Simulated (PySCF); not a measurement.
HBF, charge +1, singlet, geometry from GFN2-xTB (a state made from the parent by changing its charge). Base run: HF/def2-TZVP (PySCF).

The PySCF input:
```python
from pyscf import gto, scf, solvent

mol = gto.M(
    atom='''
B    -0.00000000   -0.00000000   -0.64034455
F     0.00000000    0.00000000    0.55728834
H    -0.00000000   -0.00000000   -1.81387235
''',
    basis='def2-tzvp',
    charge=1,
    verbose=4,
)

mf = scf.RHF(mol)
mf.kernel()
```

Variants of this job, named by their change:

```
change                                                          ΔE vs base (kJ/mol)  HOMO-LUMO gap (eV)
--------------------------------------------------------------  -------------------  ------------------
base                                                                           0.00               21.30
model = IEF-PCM; solvent = dichloromethane; lebedev_order = 11               -266.9               21.11
model = IEF-PCM; solvent = dichloromethane; vdw_scale = 1.0              (withheld)          (withheld)
model = IEF-PCM; solvent = toluene                                           -173.6               21.19
model = IEF-PCM; solvent = dichloromethane                                   -266.9               21.11
model = IEF-PCM; solvent = dichloromethane; r_probe = 0.5                    -217.7               21.24
model = SS(V)PE; solvent = dichloromethane                                   -260.7               21.13
model = IEF-PCM; solvent = dichloromethane; vdw_scale = 1.1              (withheld)          (withheld)
model = ddCOSMO; solvent = dichloromethane                                   -268.6               21.16
model = IEF-PCM; solvent = 2-propanol                                        -285.1               21.10
model = COSMO; solvent = dichloromethane                                 (withheld)          (withheld)
model = IEF-PCM; solvent = dimethylsulfoxide                                 -294.3               21.09
```

### Question
What belongs in the gaps?

### Answer

- model = IEF-PCM; solvent = dichloromethane; vdw_scale = 1.0, ΔE vs base (kJ/mol): -323.0
- model = IEF-PCM; solvent = dichloromethane; vdw_scale = 1.0, HOMO-LUMO gap (eV): 20.90
- model = IEF-PCM; solvent = dichloromethane; vdw_scale = 1.1, ΔE vs base (kJ/mol): -291.7
- model = IEF-PCM; solvent = dichloromethane; vdw_scale = 1.1, HOMO-LUMO gap (eV): 21.03
- model = COSMO; solvent = dichloromethane, ΔE vs base (kJ/mol): -252.8
- model = COSMO; solvent = dichloromethane, HOMO-LUMO gap (eV): 21.12

The base is the gas phase, so ΔE is the electrostatic part of solvation at a fixed geometry, without cavity and dispersion terms.
